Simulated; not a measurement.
Reactions of CH5FNNbO, SMILES `[CH3][Nb]([NH2])(=[O])[F]`.

Computed with an electronic-structure code on PBE0-D4/def2-TZVP structures; ΔE is electronic, products minus reactants. CCSD(T)/CBS is the MP2 limit (def2-TZVPP, def2-QZVPP) plus CCSD(T) − MP2 in def2-TZVPP, frozen cores. This one scheme is used for every species. def2 core potentials past Kr. For Nb outer-core shells are correlated without core-valence functions, which leaves a few kJ/mol of doubt a bond. Each species was taken in one conformer, which may not be the lowest.

Task: Order these by ΔE at CCSD(T)/CBS, lowest first. (An estimate is asked.)
A. `[CH3][Nb]([NH2])(=[O])[F]` + HCl → `[NH2][Nb](=[O])([F])[Cl]` + CH₄
B. `[CH3][Nb]([NH2])(=[O])[F]` + H₂O → `[CH3][Nb]([NH2])(=[O])[OH]` + H–F
C. `[CH3][Nb]([NH2])(=[O])[F]` + HCl → `[CH3][Nb](=[O])([F])[Cl]` + NH₃
D. `[CH3][Nb]([NH2])(=[O])[F]` + H₂O → `[NH2][Nb](=[O])([OH])[F]` + CH₄

Result: A (-179.4 kJ/mol), D (-144.8 kJ/mol), C (-67.0 kJ/mol), B (+34.2 kJ/mol).

Largest T1 diagnostic: 0.022, for `[NH2][Nb](=[O])([OH])[F]`.

Wall-clock times of runs on species here: PBE0-D4/def2-TZVP vibrational analysis (10 runs), 0.8 s to 3 min each. They ran on 2 to 4 threads of various AMD EPYC and Arm Neoverse processors (where recorded). Some shared hosts; development build.
